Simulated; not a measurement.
Species: neutral cadmium. Configuration: [Kr] 4d9.75 5s2 5d0.25 (fractional occupations, a model configuration).

Calculated with a radial shooting solver on a logarithmic mesh with Libxc functionals: Dirac Kohn-Sham, LDA (Slater exchange, Perdew-Zunger correlation), spin-unpolarised, spherical densities, point nucleus; open shells are shared between the two j in proportion to 2j + 1.

Energy parts (eV):
total: -152135.280
kinetic: 159494.154
electron-nucleus: -369120.047
Hartree: 61557.472
exchange-correlation: -4066.858

Orbitals (lengths in bohr, moments of r in powers of bohr; <r^-3> diverges for s and p1/2; r(max) is where P^2 peaks):
1s1/2: occ. 2; eigenvalue (eV) -26480.28; <r> 0.03042; r(max) 0.01970
2s1/2: occ. 2; eigenvalue (eV) -3933.801; <r> 0.1314; r(max) 0.1115
2p1/2: occ. 2; eigenvalue (eV) -3664.498; <r> 0.1113; r(max) 0.08598
2p3/2: occ. 4; eigenvalue (eV) -3472.323; <r> 0.1164; r(max) 0.09033; <r^-3> 3747
3s1/2: occ. 2; eigenvalue (eV) -735.1869; <r> 0.3587; r(max) 0.3244
3p1/2: occ. 2; eigenvalue (eV) -627.1303; <r> 0.3498; r(max) 0.3106
3p3/2: occ. 4; eigenvalue (eV) -592.8086; <r> 0.3609; r(max) 0.3207; <r^-3> 680.8
3d3/2: occ. 4; eigenvalue (eV) -400.8421; <r> 0.3329; r(max) 0.2638; <r^-3> 105.5
3d5/2: occ. 6; eigenvalue (eV) -393.8596; <r> 0.3364; r(max) 0.2667; <r^-3> 99.06
4s1/2: occ. 2; eigenvalue (eV) -108.7021; <r> 0.8779; r(max) 0.7945
4p1/2: occ. 2; eigenvalue (eV) -73.9212; <r> 0.9371; r(max) 0.8270
4p3/2: occ. 4; eigenvalue (eV) -68.0028; <r> 0.9686; r(max) 0.8522; <r^-3> 117.2
4d3/2: occ. 3.9; eigenvalue (eV) -15.0105; <r> 1.264; r(max) 0.9723; <r^-3> 11.14
4d5/2: occ. 5.85; eigenvalue (eV) -14.2955; <r> 1.284; r(max) 0.9833; <r^-3> 10.28
5s1/2: occ. 2; eigenvalue (eV) -7.7303; <r> 2.760; r(max) 2.276
5p1/2: occ. 0; eigenvalue (eV) -2.7997; <r> 3.782; r(max) 2.956
5p3/2: occ. 0; eigenvalue (eV) -2.5455; <r> 3.953; r(max) 3.090; <r^-3> 4.960
6s1/2: occ. 0; eigenvalue (eV) -0.6642; <r> 12.93; r(max) 9.865
5d3/2: occ. 0.1; eigenvalue (eV) -0.2785; <r> 23.15; r(max) 21.88; <r^-3> 0.0009575
5d5/2: occ. 0.15; eigenvalue (eV) -0.2784; <r> 23.15; r(max) 21.88; <r^-3> 0.0009404

The highest occupied level is 5d5/2 at -0.278 eV. The configuration is held as typed, so some empty levels lie below it. Summed over all electrons, <r^2> = 193.9 bohr^2, which gives a Langevin (diamagnetic) susceptibility term of -154 x 10^-6 cm^3/mol.

Cost: the run behind this took 0.31 s on one thread (processor not recorded).
